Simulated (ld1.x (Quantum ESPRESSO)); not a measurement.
Scattering properties, TM potential for Ir

ld1.x (Quantum ESPRESSO) 7.5 input, shortened:

```
&input
   title='Ir', zed=77., rel=1, dft='PBE', iswitch=3,
   config='[Xe] 4f14 5d7 6s1.75 6p0.25'
 /
 &inputp
   pseudotype=2, tm=.true., lloc=-1, rcloc=1.45,
   nlcc=.true., new_core_ps=.true., rcore=0.70
 /
3
6S  1  0   1.75   0.00  1.80  1.80  0.0
6P  2  1   0.25   0.00  3.70  3.70  0.0
5D  3  2   7.00   0.00  1.25  1.25  0.0
 &test
   configts(1)='5d7 6s1.75 6p0.25'
 /
```

The phase is arctan(r·u′/u) with u = r·R(r), unwrapped; energies in Ry, scanned from -3 to 5 Ry. A pole is an energy at which the radial function vanishes at the test radius. The pseudo phase is shifted by a multiple of π to meet the all-electron one at the reference energy, and phase errors are pseudo minus all-electron; the curves can meet again beyond the range given. Levels narrower than the energy grid can be missing from the lists of poles.

```csv
channel,radius (bohr),reference energy (Ry),"poles, all-electron","poles, pseudo",unbroken range about the reference energy with phases within 0.05 rad,phase error 1 Ry above the reference energy (rad)
s,4.00,-0.49,"-0.22, 2.96","-0.22, 2.49, 4.64",below 0.8,-0.010
p,4.00,-0.11,"0.57, 4.00","0.55, 3.24",below 1.4,-0.011
d,4.00,-0.56,"-0.52, 1.92","-0.52, 1.92",below 3.4,-0.001
```

Note: ghost states, extra bound levels that the all-electron valence spectrum of the same l lacks: s at -105.5 eV, p at -53.3 eV. A true bound ghost makes a file unfit for plane-wave use.

Phases in the p channel:

```csv
E (Ry),all-electron,pseudo
-3.00,1.420,1.420
-2.52,1.405,1.405
-2.04,1.383,1.383
-1.56,1.350,1.350
-1.08,1.289,1.289
-0.60,1.126,1.125
-0.12,-0.288,-0.288
0.36,-1.475,-1.478
0.84,-1.655,-1.665
1.32,-1.800,-1.842
1.80,-2.199,-2.754
2.28,-4.057,-4.419
2.76,-4.510,-4.626
3.24,-4.626,-4.712
3.72,-4.686,-4.782
4.20,-4.729,-4.889
4.68,-4.769,-5.373
```

Cost: the run behind this needed 1.7 s (wall time) on one thread (processor not recorded).
